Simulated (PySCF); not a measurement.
# Two-component Hartree-Fock for Md⁹⁹⁺ (mendelevium, charge +99)

Start: 1s2. Calculated with PySCF 2.14 in an even-tempered Gaussian basis (14 s from 450 bohr⁻², ratio 2.4; 12 p from 590 bohr⁻², ratio 2.4; 3 d from 1800 bohr⁻², ratio 2.6; 3 f from 2700 bohr⁻², ratio 2.6): generalised Hartree-Fock with the X2C-1e Hamiltonian and a Gaussian nucleus; one run each with spin-orbit coupling (SO) switched off, then screened by Boettger's factors, then bare.

```json
{"spinor shell": "1s1/2", "electrons": "2", "ε, spin-free (eV)": "-162630.1", "ε, screened SO (eV)": "-162630.1", "ε, bare SO (eV)": "-162630.1", "weight of nominal j (screened SO)": "1.000", "rms radius, screened SO (bohr)": "0.0130"}
```

| quantity | spin-free | screened SO | bare SO |
| --- | --- | --- | --- |
| E (hartree) | -12045.14209 | -12045.14209 | -12045.14209 |
| M_J | 0 | 0 | 0 |
| ⟨J²⟩ | 0.000 | 0.000 | 0.000 |
| ⟨L²⟩ | 0.000 | 0.000 | 0.000 |
| ⟨S²⟩ | 0.000 | 0.000 | 0.000 |

Breit and QED terms are absent; they matter most for the inner s and p1/2 levels.

Densities and radii are taken from the X2C orbitals without a picture-change correction, which distorts them close to the nucleus.

Without spin-orbit coupling the j labels of p, d and f shells carry no meaning; the spin-free column gives the mean over the occupied spinors of each nl shell.
